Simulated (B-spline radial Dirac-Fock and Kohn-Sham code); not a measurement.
## Pu: scattering cross sections and density moments

System: neutral plutonium, 1s2 2s2 2p6 3s2 3p6 3d10 4s2 4p6 4d10 4f14 5s2 5p6 5d10 5f5 6s2 6p6 7s2 7p1 (an excited configuration).

Input file task.json (cfg lists n, l and occupation; rrms is the nuclear radius in fm):

```json
{"items": [{
  "Z": 94,
  "q": 0,
  "cfg": [[1, 0, 2], [2, 0, 2], [2, 1, 6], [3, 0, 2], [3, 1, 6], [3, 2, 10], [4, 0, 2], [4, 1, 6], [4, 2, 10], [4, 3, 14], [5, 0, 2], [5, 1, 6], [5, 2, 10], [5, 3, 5], [6, 0, 2], [6, 1, 6], [7, 0, 2], [7, 1, 1]],
  "A": 244,
  "rrms": 5.8948,
  "do": ["scatter"],
  "s": [0.0, 0.1, 0.12, 0.14, 0.17, 0.2, 0.24, 0.28, 0.33, 0.4, 0.47, 0.56, 0.66, 0.79, 0.94, 1.11, 1.32, 1.57, 1.87, 2.22, 2.64, 3.14, 3.73],
  "pz": [0, 0.1, 0.14, 0.21, 0.3, 0.43, 0.63, 0.9, 1.3, 1.9, 2.7, 3.9, 5.6, 8.1, 12.0, 17.0, 24.0, 35.0, 51.0, 73.0, 110.0],
  "hv_scatter": [1000, 2000, 5000, 8047.8, 10000, 17479.3, 20000, 200000]
}]}
```

Launch: `python xray_run.py task.json out`

The computed values come from a radial atomic solver: Dirac-Fock orbitals of the configuration average with a finite nucleus.

| Property | Result |
| --- | --- |
| Sum of ⟨r⟩ | 61.04 bohr |
| Sum of ⟨r²⟩ | 123.3 bohr² |
| Sum of ⟨1/r⟩ | 817.78 per bohr |
| Langevin diamagnetic susceptibility | -97.6 × 10⁻⁶ cm³/mol |
| Lamb shielding (α²/3)Σ⟨1/r⟩ | 14520 ppm |

Coherent scattering is the Thomson cross section weighted by f₀², without anomalous dispersion; incoherent scattering is Klein-Nishina weighted by S. The Lamb formula is the non-relativistic shielding expression. Electron correlation is left out.

| hν (keV) | coherent (b) | incoherent (b) | incoherent per electron (b) |
| --- | --- | --- | --- |
| 1 | 5584 | 1.820 | 0.0194 |
| 2 | 5073 | 4.281 | 0.0455 |
| 5 | 3663 | 10.37 | 0.110 |
| 8.0478 | 2703 | 15.11 | 0.161 |
| 10 | 2275 | 17.64 | 0.188 |
| 17.4793 | 1311 | 24.89 | 0.265 |
| 20 | 1120 | 26.61 | 0.283 |
| 200 | 31.69 | 34.98 | 0.372 |

Incoherent scattering overtakes coherent scattering between 20 and 200 keV.
